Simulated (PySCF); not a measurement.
## Field gradients at the hydrogen positions

Compound: C2H12SSi4.
Z-matrix (Å and degrees, GFN2-xTB geometry), rows numbered from 1:
```
C 
S   1  1.8136
Si  2  2.1772  1   99.25
Si  3  2.3702  2  108.85  1    67.16
Si  4  2.3724  3   88.49  2   104.06
C   5  1.9068  4  113.06  3   121.00
Si  3  2.3529  2  106.90  1   164.68
H   1  1.0864  2  109.69  3    59.48
H   1  1.0852  2  107.13  3   178.74
H   1  1.0868  2  109.56  3   -61.82
H   3  1.4719  2  101.31  1   -62.91
H   4  1.4708  3  117.27  2   -17.65
H   4  1.4704  3  113.89  2  -137.25
H   5  1.4755  4  116.61  3  -117.75
H   6  1.0861  5  111.73  4    67.31
H   6  1.0861  5  111.67  4  -172.25
H   6  1.0862  5  110.66  4   -52.52
H   7  1.4711  3  111.91  2   138.82
H   7  1.4643  3  119.12  2    17.46
```

Level: PBE0/pcSseg-1 (PySCF, non-relativistic); Q(2H) = 0.00286 b; rigid geometry, the same for H and D, with no vibrational averaging.

Task: Rank these positions by the coupling χzz of a deuteron there, largest first.
A. H8 (methyl hydrogen)
B. H17 (methyl hydrogen)
C. H18 (Si–H hydrogen)

Result: B (217 kHz), A (210 kHz), C (109 kHz).

Task: What are Vzz, η and χzz (234.96 MHz × Q × Vzz) at all hydrogens?

Result: 
```tsv
atom	bonded to	bond length (Å)	Vzz (au)	η	χzz (kHz)
H8	C1	1.086	0.3132	0.03	210
H9	C1	1.085	0.3175	0.04	213
H10	C1	1.087	0.3119	0.03	210
H11	Si3	1.472	0.1599	0.03	107
H12	Si4	1.471	0.1628	0.01	109
H13	Si4	1.470	0.1632	0.01	110
H14	Si5	1.476	0.1578	0.01	106
H15	C6	1.086	0.3246	0.01	218
H16	C6	1.086	0.3247	0.01	218
H17	C6	1.086	0.3236	0.00	217
H18	Si7	1.471	0.1624	0.01	109
H19	Si7	1.464	0.1665	0.01	112
```

Task: Average by the element that carries the hydrogen.

Result: on C: 215 kHz over 6 positions, mean bond length 1.086 Å; on Si: 109 kHz over 6 positions, mean bond length 1.471 Å.

Task: Give the 2H NMR doublet splittings at H16 for a magnetic field along the z, y and x axes of the gradient: 3χ/2, 3χ(1 + η)/4, 3χ(1 − η)/4.

Result: With |χ| = 218.2 kHz and η = 0.008: 327, 165 and 162 kHz, to first order and without motion.

Geometry: GFN2-xTB, one conformer, isolated molecule. GFN2-xTB bond lengths can be off by several hundredths of an ångström, more for odd bonds, and the gradients follow them. With so small a basis the couplings can be 20 % off.

These values come from a run that also computed NMR shieldings. The run took 79 s wall on an Arm Neoverse N1 with one thread, on a shared host, and the process peaked at 0.99 GiB of memory.
